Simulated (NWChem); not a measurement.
```tsv
	SMILES	formula	geometry optimised at
A	BP	BPH4	B3LYP/6-31G* (spherical d)
B	[AlH2][PH2]	AlPH4	B3LYP/6-31G* (spherical d)
C	[Cl][Sc]([Cl])[Br]	ScBrCl2	PBE0/def2-SVP
D	PP	P2H4	B3LYP/6-31G* (spherical d)
```

Rank by static isotropic polarisability, lowest first, as NWChem gives it at PBE0/def2-SVPD.

A (45.0 bohr³), D (57.4 bohr³), B (60.8 bohr³), C (83.7 bohr³)
